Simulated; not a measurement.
Two structures of C2H10SeSi, closed shell, reached by relaxing down either side of one saddle point (PBE0-D4/def2-TZVP). Energies are electronic, without zero-point energy. Program: an electronic-structure code. Basis: def2-TZVPP and def2-QZVPP. Cores are frozen in the correlated methods. Filled d shells of the heavier atoms are correlated. The def2 sets are not built for correlating such inner shells, so the correlated values are less sure here. Extrapolation: Hartree–Fock as exp(−7.88 √X), correlation as X^−2.97. First:

Si1  (0.745, -0.296, -0.821)
H2  (1.716, 0.336, 0.123)
C3  (-0.190, -1.651, 0.064)
C4  (-0.412, 1.012, -1.491)
H5  (1.548, -0.878, -1.935)
H6  (0.686, 1.346, 1.982)
Se7  (-0.556, 1.645, 2.706)
H8  (-0.779, -1.233, 0.884)
H9  (0.491, -2.399, 0.477)
H10  (-0.875, -2.159, -0.619)
H11  (0.141, 1.816, -1.983)
H12  (-1.101, 0.581, -2.221)
H13  (-1.005, 1.448, -0.683)
H14  (-0.410, 0.432, 3.518)
(Å)

Second:

```
14
angstrom
Si 0.0146 -0.3162 0.0716
H 3.0310 2.1965 0.0470
C -1.1266 -1.7926 0.0528
C -0.4526 0.9501 -1.2168
H 1.4157 -0.7742 -0.1358
H 2.5557 1.9833 0.5835
Se -0.1018 0.7891 2.0791
H -2.1616 -1.4826 0.2124
H -0.8606 -2.5039 0.8377
H -1.0626 -2.3100 -0.9091
H 0.2386 1.7951 -1.2058
H -0.4250 0.5004 -2.2129
H -1.4630 1.3283 -1.0437
H 0.3983 -0.3632 2.8400
```

(1) Which bonds change from the first to the second?

(2) Give the saddle point's structure and its height above each. (An estimate is asked for; the value comes from the calculation.)

T1 diagnostic: at most 0.011.

## Answers

(1) C₂H₈Si (C[SiH2]C) + H₂Se → C₂H₈SeSi ([CH3][SiH]([CH3])[SeH]) + H₂; bonds formed: Si1–Se7, H2–H6; bonds broken: Si1–H2, H6–Se7.

(2) The calculation gives: 44.70 kcal/mol above the first and 55.85 kcal/mol above the second (CCSD(T) at an estimated basis limit (MP2 extrapolated from triple and quadruple zeta, plus CCSD(T) − MP2 in triple zeta)).
```xyz
14
angstrom
Si 0.3806 -0.0994 -0.3677
H 1.8846 0.4936 0.3004
C -0.3670 -1.6550 0.3222
C -0.5521 1.1858 -1.3306
H 1.4052 -0.6203 -1.3441
H 1.3121 0.8300 0.9000
Se -0.3325 1.2737 1.9054
H -1.3644 -1.4683 0.7191
H 0.2544 -2.0385 1.1352
H -0.3970 -2.4172 -0.4625
H -0.0362 2.1475 -1.2658
H -0.5907 0.8974 -2.3848
H -1.5597 1.3174 -0.9356
H -0.0374 0.1533 2.8090
```

Labels in which every atom is bracketed show which atoms are joined, not bond orders.

For scale, one of the runs: CCSD(T)/def2-TZVPP, 292 basis functions, launched by `dft run in.yaml --threads 8 --pin off --events-out ev --progress --plain --max-ram 19148MiB`. Time: 46 s of wall clock on 8 CPU threads of an Intel Xeon 6975P-C; the host was shared. Peak host memory: 10 GiB.
